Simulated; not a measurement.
Program: an electronic-structure code.

Input:

```yaml
crystal:
  lattice:
    - [7.67918, 0.0, 0.0]
    - [0.0, 15.358359, 0.0]
    - [0.0, 0.0, 21.2555]
  atoms:
    - { symbol: H, position: [0.409392, 0.0, 0.0470466] }
    - { symbol: H, position: [0.090608, 0.0, 0.0470466] }
    - { symbol: H, position: [0.909392, 0.0, 0.0470466] }
    - { symbol: H, position: [0.590608, 0.0, 0.0470466] }
    - { symbol: H, position: [0.409392, 0.25, 0.0470466] }
    - { symbol: H, position: [0.090608, 0.25, 0.0470466] }
    - { symbol: H, position: [0.909392, 0.25, 0.0470466] }
    - { symbol: H, position: [0.590608, 0.25, 0.0470466] }
    - { symbol: H, position: [0.409392, 0.5, 0.0470466] }
    - { symbol: H, position: [0.090608, 0.5, 0.0470466] }
    - { symbol: H, position: [0.909392, 0.5, 0.0470466] }
    - { symbol: H, position: [0.590608, 0.5, 0.0470466] }
    - { symbol: H, position: [0.409392, 0.75, 0.0470466] }
    - { symbol: H, position: [0.090608, 0.75, 0.0470466] }
    - { symbol: H, position: [0.909392, 0.75, 0.0470466] }
    - { symbol: H, position: [0.590608, 0.75, 0.0470466] }
    - { symbol: Si, position: [0.25, 0.0, 0.0877655] }
    - { symbol: Si, position: [0.75, 0.0, 0.0877655] }
    - { symbol: Si, position: [0.25, 0.25, 0.0877655] }
    - { symbol: Si, position: [0.75, 0.25, 0.0877655] }
    - { symbol: Si, position: [0.25, 0.5, 0.0877655] }
    - { symbol: Si, position: [0.75, 0.5, 0.0877655] }
    - { symbol: Si, position: [0.25, 0.75, 0.0877655] }
    - { symbol: Si, position: [0.75, 0.75, 0.0877655] }
    - { symbol: Si, position: [0.25007296, 0.12523378, 0.14816097] }
    - { symbol: Si, position: [0.74999442, 0.12523894, 0.14820058] }
    - { symbol: Si, position: [0.25005104, 0.37469924, 0.15399194] }
    - { symbol: Si, position: [0.75027729, 0.37421536, 0.15336635] }
    - { symbol: Si, position: [0.25007355, 0.62531853, 0.14764245] }
    - { symbol: Si, position: [0.75055095, 0.62506706, 0.14852532] }
    - { symbol: Si, position: [0.25000579, 0.87481546, 0.15414488] }
    - { symbol: Si, position: [0.74989272, 0.87479402, 0.15406892] }
    - { symbol: Si, position: [0.00010025, 0.12049796, 0.20925641] }
    - { symbol: Si, position: [0.49997323, 0.12056149, 0.20931314] }
    - { symbol: Si, position: [-0.00091942, 0.37526859, 0.21956841] }
    - { symbol: Si, position: [0.50131409, 0.37520358, 0.21935569] }
    - { symbol: Si, position: [0.0017481, 0.62188191, 0.20946228] }
    - { symbol: Si, position: [0.49889739, 0.62234002, 0.20911846] }
    - { symbol: Si, position: [-0.00030425, 0.8767349, 0.22014478] }
    - { symbol: Si, position: [0.5001818, 0.87669884, 0.22022524] }
    - { symbol: Si, position: [0.00011228, 0.0058344, 0.28148332] }
    - { symbol: Si, position: [0.49992602, 0.00584797, 0.28149325] }
    - { symbol: Si, position: [-0.00011269, 0.24417317, 0.27914877] }
    - { symbol: Si, position: [0.50017443, 0.2443104, 0.27921975] }
    - { symbol: Si, position: [-0.0074973, 0.50490126, 0.27971086] }
    - { symbol: Si, position: [0.50770428, 0.50515286, 0.27884843] }
    - { symbol: Si, position: [0.00226282, 0.74439971, 0.27833544] }
    - { symbol: Si, position: [0.49695425, 0.74439291, 0.27848759] }
    - { symbol: Si, position: [0.2500195, 0.03111024, 0.34495472] }
    - { symbol: Si, position: [0.75002741, 0.03088089, 0.34488735] }
    - { symbol: Si, position: [0.25008495, 0.17539903, 0.31503539] }
    - { symbol: Si, position: [0.74996659, 0.17487772, 0.31469161] }
    - { symbol: Si, position: [0.25114256, 0.53593165, 0.33432687] }
    - { symbol: Si, position: [0.74937909, 0.53300739, 0.34565429] }
    - { symbol: Si, position: [0.24933416, 0.68968683, 0.32902943] }
    - { symbol: Si, position: [0.74969811, 0.67806508, 0.31557043] }
    - { symbol: Hf, position: [0.27453188, 0.53497538, 0.46149268] }
    - { symbol: Cl, position: [0.30979577, 0.38456378, 0.45901111] }
    - { symbol: Cl, position: [0.24589841, 0.71670413, 0.42985848] }
    - { symbol: Cl, position: [0.00961246, 0.55411269, 0.51181698] }
    - { symbol: Cl, position: [0.52692759, 0.58270401, 0.51151679] }
basis:
  ecutwfc: 420.0
kpoints:
  mp_grid: { grid: [2, 1, 1] }
hamiltonian:
  xc: pbe
  dispersion: d3bj
  pseudopotentials: { kind: paw, paw: { folder: soft_1 } }
scf:
  occupations: { method: gaussian, width: 0.05 }
  lower_state_search: "off"
neb:
  images: 5
  f_tol: 0.05
  initial_path: idpp
  max_iterations: 14
  spring: { min: 2.0, max: 10.0 }
  constraints:
    - { sites: [0, 1, 2, 3, 4, 5, 6, 7, 8, 9, 10, 11, 12, 13, 14, 15, 16, 17, 18, 19, 20, 21, 22, 23] }
  final_atoms:
    - { symbol: H, position: [0.40939201, 0.0, 0.04704665] }
    - { symbol: H, position: [0.09060797, 0.0, 0.04704665] }
    - { symbol: H, position: [0.90939198, 0.0, 0.04704665] }
    - { symbol: H, position: [0.59060795, 0.0, 0.04704665] }
    - { symbol: H, position: [0.40939201, 0.25, 0.04704665] }
    - { symbol: H, position: [0.09060797, 0.25, 0.04704665] }
    - { symbol: H, position: [0.90939198, 0.25, 0.04704665] }
    - { symbol: H, position: [0.59060795, 0.25, 0.04704665] }
    - { symbol: H, position: [0.40939201, 0.50000001, 0.04704665] }
    - { symbol: H, position: [0.09060797, 0.50000001, 0.04704665] }
    - { symbol: H, position: [0.90939198, 0.50000001, 0.04704665] }
    - { symbol: H, position: [0.59060795, 0.50000001, 0.04704665] }
    - { symbol: H, position: [0.40939201, 0.75000001, 0.04704665] }
    - { symbol: H, position: [0.09060797, 0.75000001, 0.04704665] }
    - { symbol: H, position: [0.90939198, 0.75000001, 0.04704665] }
    - { symbol: H, position: [0.59060795, 0.75000001, 0.04704665] }
    - { symbol: Si, position: [0.24999999, 0.0, 0.08776552] }
    - { symbol: Si, position: [0.74999997, 0.0, 0.08776552] }
    - { symbol: Si, position: [0.24999999, 0.25, 0.08776552] }
    - { symbol: Si, position: [0.74999997, 0.25, 0.08776552] }
    - { symbol: Si, position: [0.24999999, 0.50000001, 0.08776552] }
    - { symbol: Si, position: [0.74999997, 0.50000001, 0.08776552] }
    - { symbol: Si, position: [0.24999999, 0.75000001, 0.08776552] }
    - { symbol: Si, position: [0.74999997, 0.75000001, 0.08776552] }
    - { symbol: Si, position: [0.24946328, 0.12501416, 0.1479591] }
    - { symbol: Si, position: [0.75040648, 0.12500193, 0.14790643] }
    - { symbol: Si, position: [0.24735484, 0.37468502, 0.15363401] }
    - { symbol: Si, position: [0.75122754, 0.37467248, 0.15378327] }
    - { symbol: Si, position: [0.24803518, 0.62469629, 0.14880537] }
    - { symbol: Si, position: [0.75439289, 0.62523995, 0.14821973] }
    - { symbol: Si, position: [0.24927985, 0.87514254, 0.15405685] }
    - { symbol: Si, position: [0.75023162, 0.87543747, 0.15385] }
    - { symbol: Si, position: [-0.00023494, 0.12037212, 0.20908165] }
    - { symbol: Si, position: [0.50007886, 0.12031398, 0.20817614] }
    - { symbol: Si, position: [-0.00074293, 0.37516041, 0.22116431] }
    - { symbol: Si, position: [0.49892835, 0.37390219, 0.21785108] }
    - { symbol: Si, position: [0.00054851, 0.62004825, 0.21256973] }
    - { symbol: Si, position: [0.50206174, 0.62519986, 0.20768403] }
    - { symbol: Si, position: [-0.00056748, 0.8780072, 0.22042177] }
    - { symbol: Si, position: [0.499986, 0.87966972, 0.21938209] }
    - { symbol: Si, position: [-0.00040831, 0.00715527, 0.28227704] }
    - { symbol: Si, position: [0.50004078, 0.00771483, 0.28185143] }
    - { symbol: Si, position: [-0.00040056, 0.24311945, 0.27862654] }
    - { symbol: Si, position: [0.49976713, 0.24279652, 0.27677016] }
    - { symbol: Si, position: [-0.00279027, 0.50306649, 0.2845888] }
    - { symbol: Si, position: [0.50296481, 0.5057842, 0.27434349] }
    - { symbol: Si, position: [-0.00787186, 0.74544636, 0.27859326] }
    - { symbol: Si, position: [0.50874562, 0.74733185, 0.27602809] }
    - { symbol: Si, position: [0.25023836, 0.03185934, 0.34605071] }
    - { symbol: Si, position: [0.74933724, 0.03193935, 0.34617315] }
    - { symbol: Si, position: [0.25057306, 0.17691136, 0.31595898] }
    - { symbol: Si, position: [0.74877169, 0.17694996, 0.31607488] }
    - { symbol: Si, position: [0.25622119, 0.54030148, 0.33976196] }
    - { symbol: Si, position: [0.74224328, 0.54084694, 0.34121357] }
    - { symbol: Si, position: [0.25317584, 0.68772756, 0.31356763] }
    - { symbol: Si, position: [0.74615871, 0.69657082, 0.33510916] }
    - { symbol: Hf, position: [0.50502418, 0.45395673, 0.41457015] }
    - { symbol: Cl, position: [0.2711511, 0.35024735, 0.40638466] }
    - { symbol: Cl, position: [0.74384735, 0.75333362, 0.42446911] }
    - { symbol: Cl, position: [0.50085504, 0.52245797, 0.51095182] }
    - { symbol: Cl, position: [0.72305292, 0.34353273, 0.41452474] }
  order_check: false
```

Command:

```bash
$ dft run input.yaml --threads 4 --pin off --max-ram 10240MiB --backend cpu --events-out ev --progress --plain --runs-dir out
```

Q: What happens?

A: The input was rejected before any iteration.

```
Error: 16 input errors — fix all and re-run
  1. invalid value for `neb.final_atoms`: atom 0 component z is constrained but differs between the endpoints (Δ = 1.063e-6 Å) — what is held must be identical in both
  2. invalid value for `neb.final_atoms`: atom 1 component z is constrained but differs between the endpoints (Δ = 1.063e-6 Å) — what is held must be identical in both
  3. invalid value for `neb.final_atoms`: atom 2 component z is constrained but differs between the endpoints (Δ = 1.063e-6 Å) — what is held must be identical in both
  4. invalid value for `neb.final_atoms`: atom 3 component z is constrained but differs between the endpoints (Δ = 1.063e-6 Å) — what is held must be identical in both
  5. invalid value for `neb.final_atoms`: atom 4 component z is constrained but differs between the endpoints (Δ = 1.063e-6 Å) — what is held must be identical in both
  6. invalid value for `neb.final_atoms`: atom 5 component z is constrained but differs between the endpoints (Δ = 1.063e-6 Å) — what is held must be identical in both
  7. invalid value for `neb.final_atoms`: atom 6 component z is constrained but differs between the endpoints (Δ = 1.063e-6 Å) — what is held must be identical in both
  8. invalid value for `neb.final_atoms`: atom 7 component z is constrained but differs between the endpoints (Δ = 1.063e-6 Å) — what is held must be identical in both
  9. invalid value for `neb.final_atoms`: atom 8 component z is constrained but differs between the endpoints (Δ = 1.063e-6 Å) — what is held must be identical in both
 10. invalid value for `neb.final_atoms`: atom 9 component z is constrained but differs between the endpoints (Δ = 1.063e-6 Å) — what is held must be identical in both
 11. invalid value for `neb.final_atoms`: atom 10 component z is constrained but differs between the endpoints (Δ = 1.063e-6 Å) — what is held must be identical in both
 12. invalid value for `neb.final_atoms`: atom 11 component z is constrained but differs between the endpoints (Δ = 1.063e-6 Å) — what is held must be identical in both
 13. invalid value for `neb.final_atoms`: atom 12 component z is constrained but differs between the endpoints (Δ = 1.063e-6 Å) — what is held must be identical in both
 14. invalid value for `neb.final_atoms`: atom 13 component z is constrained but differs between the endpoints (Δ = 1.063e-6 Å) — what is held must be identical in both
 15. invalid value for `neb.final_atoms`: atom 14 component z is constrained but differs between the endpoints (Δ = 1.063e-6 Å) — what is held must be identical in both
 16. invalid value for `neb.final_atoms`: atom 15 component z is constrained but differs between the endpoints (Δ = 1.063e-6 Å) — what is held must be identical in both
```
